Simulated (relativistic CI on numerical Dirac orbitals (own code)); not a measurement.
**Db⁴⁷⁺: sensitivity of the levels to the model**

Base calculation: Dirac-Coulomb-Breit CI, KLI orbitals optimised for each configuration, QED by a radiative potential, unscaled Slater integrals.

Configuration list (outside the closed core [Ar] 3d10): 4s²4p⁶4d¹⁰4f¹², 4s²4p⁶4d⁹4f¹³, 4s²4p⁶4d¹⁰4f¹¹5s, 4s²4p⁶4d⁸4f¹⁴, 4s²4p⁶4d¹⁰4f¹⁰5s², 4s²4p⁶4d¹⁰4f¹¹5p, 4s²4p⁵4d¹⁰4f¹³, 4s²4p⁶4d¹⁰4f¹⁰5s5p, 4s²4p⁶4d¹⁰4f¹¹5d, 4s²4p⁶4d⁹4f¹²5s, 4s²4p⁶4d¹⁰4f¹⁰5p², 4s²4p⁶4d¹⁰4f¹⁰5s5d, 4s²4p⁶4d⁹4f¹¹5s², 4s²4p⁴4d¹⁰4f¹⁴, 4s4p⁶4d¹⁰4f¹³, 4s²4p⁶4d⁸4f¹³5s, 4s²4p⁶4d¹⁰4f¹¹5f, 4s²4p⁶4d⁹4f¹²5p, 4s²4p⁵4d⁹4f¹⁴, 4s²4p⁶4d¹⁰4f¹¹6s, 4s²4p⁶4d¹⁰4f¹¹5g, 4s²4p⁶4d¹⁰4f¹¹6p, 4s²4p⁶4d⁸4f¹³5d, 4s²4p⁵4d¹⁰4f¹²5s, 4p⁶4d¹⁰4f¹⁴, 4s²4p⁶4d¹⁰4f¹¹6d, 4s4p⁶4d⁹4f¹⁴, 4s²4p⁶4d¹⁰4f¹¹7s, 4s²4p⁴4d¹⁰4f¹³5s, 4s4p⁶4d¹⁰4f¹²5s, 4s4p⁵4d¹⁰4f¹⁴, 4s4p⁵4d¹⁰4f¹³5s, 4p⁶4d¹⁰4f¹³5s, 4s4p⁶4d¹⁰4f¹²6s, 4p⁶4d¹⁰4f¹³5p. Levels of other configurations are missing.

Variants: (1) P86 correlation estimate; (2) QED terms removed; (3) one mean potential for all configurations. Shifts of the energy above 4s²4p⁶4d¹⁰4f¹² ³H6, in eV, for the lowest level and the first level of each name with at least 55 % of one term (blank where a level changes its place among those of its configuration and J or its character, or is not in the variant):

| Level | Base | Δ(1) | Δ(2) | Δ(3) |
| --- | --- | --- | --- | --- |
| 4s²4p⁶4d¹⁰4f¹² ³H6 | 0.000 | 0.000 | 0.000 | 0.000 |
| 4s²4p⁶4d¹⁰4f¹² ³F4 | 1.866 | 0.000 | +0.001 | +0.001 |
| 4s²4p⁶4d¹⁰4f¹² ³P0 | 21.090 | 0.000 | -0.003 | 0.000 |
| 4s²4p⁶4d¹⁰4f¹² ³H5 | 25.460 | 0.000 | -0.089 | -0.028 |
| 4s²4p⁶4d¹⁰4f¹² ³F3 | 28.531 | 0.000 | -0.089 | -0.027 |
| 4s²4p⁶4d¹⁰4f¹² ³P2 | 35.054 | 0.000 | -0.089 | -0.027 |
| 4s²4p⁶4d¹⁰4f¹² ¹I6 | 36.712 | 0.000 | -0.087 | -0.028 |
| 4s²4p⁶4d¹⁰4f¹² ³P1 | 39.502 | 0.000 | -0.089 | -0.027 |
| 4s²4p⁶4d¹⁰4f¹² ³H4 | 53.015 | 0.000 | -0.178 | -0.056 |
| 4s²4p⁶4d¹⁰4f¹² ¹S0 | 74.736 | 0.000 | -0.175 | -0.054 |
| 4s²4p⁶4d¹⁰4f¹¹5s ⁵I°8 | 363.333 | +1.568 | -2.120 | -0.012 |
| 4s²4p⁶4d¹⁰4f¹¹5s ³I°7 | 365.955 | +1.568 | -2.113 | +0.009 |
| 4s²4p⁶4d¹⁰4f¹¹5s ³D°3 | 379.674 | +1.568 | -2.119 | -0.080 |
| 4s²4p⁶4d¹⁰4f¹¹5s ⁵I°7 | 389.025 | +1.568 | -2.205 | +0.105 |
| 4s²4p⁶4d¹⁰4f¹¹5s ³K°8 | 396.959 | +1.568 | -2.203 | +0.065 |
| 4s²4p⁶4d¹⁰4f¹¹5s ³P°0 | 401.548 | +1.568 | -2.204 | +0.037 |
| 4s²4p⁶4d¹⁰4f¹¹5s ³L°9 | 404.661 | +1.568 | -2.204 | +0.038 |
| 4s²4p⁶4d¹⁰4f¹¹5s ⁵D°4 | 404.907 | +1.568 | -2.207 | +0.033 |

At this charge energies of transitions that change n are usually good to better than 1 %, and those within a shell (Δn = 0) to a few per cent.

Ionisation energy from the two ground configurations alone: base 2508.36 eV; P86 correlation estimate 2510.74 eV.

LS names give the leading component of a level, which can be under half, so a name can repeat, a term be missing and a line seem to break the LS rules.

Cost: 4 timed runs behind this took 18 to 22 s of wall time each, on one thread (processor not recorded).
